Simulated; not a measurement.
Results of a calculation; reference values are marked as such.
Species: At13+. Configuration: [Xe] 4f14 5d4.

Code: a radial shooting solver on a logarithmic mesh with Libxc functionals. Model: Dirac Kohn-Sham, LB94 model potential, spin-unpolarised, spherical densities, finite nucleus; open shells fill j = l - 1/2 first; Fermi nuclear charge, rms radius 5.5391 fm.

Energy parts (eV):
part                   energy
kinetic             735744.16
electron-nucleus  -1567593.88
Hartree             220665.34
(The LB94 potential has no energy functional, so no total or exchange-correlation energy is given.)

Orbitals (lengths in bohr, moments of r in powers of bohr; <r^-3> diverges for s and p1/2):
orbital	occ.	eigenvalue (eV)	<r^4>	<r>	<r^-3>
1s1/2	2	-96223.81	2.941e-07	0.01527	-
2s1/2	2	-17654.43	0.00004139	0.06349	-
2p1/2	2	-17010.09	0.00002411	0.05183	-
2p3/2	4	-14390.77	0.00004068	0.06114	26730
3s1/2	2	-4501.403	0.001483	0.1650	-
3p1/2	2	-4204.277	0.001273	0.1556	-
3p3/2	4	-3614.143	0.001864	0.1724	6404
3d3/2	4	-3123.346	0.001207	0.1494	1132
3d5/2	6	-2998.963	0.001351	0.1544	907.8
4s1/2	2	-1246.500	0.03183	0.3630	-
4p1/2	2	-1115.623	0.03304	0.3627	-
4p3/2	4	-968.7529	0.04719	0.3977	1600
4d3/2	4	-754.3431	0.05220	0.3987	261.2
4d5/2	6	-726.7857	0.05782	0.4095	204.2
4f5/2	6	-447.3014	0.07220	0.4095	47.67
4f7/2	8	-440.6138	0.07596	0.4152	45.02
5s1/2	2	-422.6801	0.5965	0.7651	-
5p1/2	2	-373.8655	0.7250	0.7994	-
5p3/2	4	-339.7925	1.006	0.8701	372.6
5d3/2	4	-265.9959	1.591	0.9675	51.85
5d5/2	0	-260.5681	1.728	0.9889	40.61

The highest occupied level is 5d3/2 at -266.00 eV. The electron density at the nucleus is 3.506e+06 e/bohr^3. Summed over all electrons, <r^2> = 16.92 bohr^2, which gives a Langevin (diamagnetic) susceptibility term of -13.4 x 10^-6 cm^3/mol. For comparison, the ionisation energy in NIST's Atomic Spectra Database is 263 eV (theoretical). In exact Kohn-Sham theory the highest level is minus the ionisation energy, but local and semilocal functionals leave it too shallow, through self-interaction and a potential that decays too fast; potentials with the right tail come closer.

Beside tabulated values, note that spin-unpolarised runs miss the spin-polarisation part of the exchange energy of open shells.

The calculation behind this took 0.24 s (wall time) on one thread (processor not recorded).
